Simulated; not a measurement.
Ionisation ladder of astatine, from At LXV to At LXXIV. Each ion is in the ground configuration listed by NIST, and IE = E(next ion) - E(this ion). Calculated with a radial shooting solver on a logarithmic mesh with Libxc functionals: Dirac Kohn-Sham, PBE, spin-unpolarised, spherical densities, finite nucleus; open shells fill j = l - 1/2 first; Fermi nuclear charge, rms radius 5.5391 fm.

At LXV: configuration [Ar] 3d3; E (hartree) -18587.9077; IE, Delta-SCF (eV) 7241.5; IE, NIST (eV) 7230; kind theory; error (eV) +11.5
At LXVI: configuration [Ar] 3d2; E (hartree) -18321.7891; IE, Delta-SCF (eV) 7410.3; IE, NIST (eV) 7410; kind theory; error (eV) +0.3
At LXVII: configuration [Ar] 3d1; E (hartree) -18049.4664; IE, Delta-SCF (eV) 7580.4; IE, NIST (eV) 7570; kind theory; error (eV) +10.4
At LXVIII: configuration [Ar]; E (hartree) -17770.8924; IE, Delta-SCF (eV) 8046.8; IE, NIST (eV) 8030; kind theory; error (eV) +16.8
At LXIX: configuration [Ne] 3s2 3p5; E (hartree) -17475.1768; IE, Delta-SCF (eV) 8193.0; IE, NIST (eV) 8180; kind theory; error (eV) +13.0
At LXX: configuration [Ne] 3s2 3p4; E (hartree) -17174.0880; IE, Delta-SCF (eV) 8339.6; IE, NIST (eV) 8330; kind theory; error (eV) +9.6
At LXXI: configuration [Ne] 3s2 3p3; E (hartree) -16867.6133; IE, Delta-SCF (eV) 8486.3; IE, NIST (eV) 8480; kind theory; error (eV) +6.3
At LXXII: configuration [Ne] 3s2 3p2; E (hartree) -16555.7469; IE, Delta-SCF (eV) 9360.3; IE, NIST (eV) 9330; kind theory; error (eV) +30.3
At LXXIII: configuration [Ne] 3s2 3p1; E (hartree) -16211.7630; IE, Delta-SCF (eV) 9521.4; IE, NIST (eV) 9500; kind theory; error (eV) +21.4
At LXXIV: configuration [Ne] 3s2; E (hartree) -15861.8592; IE, Delta-SCF (eV) 9871.8; IE, NIST (eV) 9830; kind theory; error (eV) +41.8

Reference values: NIST Atomic Spectra Database (exp. = measured, semi-emp. = semi-empirical, theory = theoretical value adopted there). The ionisation energy per charge of the ion left behind rises most, in proportion, at At LXXII ([Ne] 3s2 3p2), from 119.53 to 130.00 eV. Spin polarisation and multiplet splitting are left out, so open shells lie too high by an amount that depends on their filling.

Beside tabulated values, note that spin-unpolarised runs miss the spin-polarisation part of the exchange energy of open shells.

Run times: 11 timed runs behind this took 0.03 to 2.6 s of wall time each (median 0.04 s), on one thread (processor not recorded).
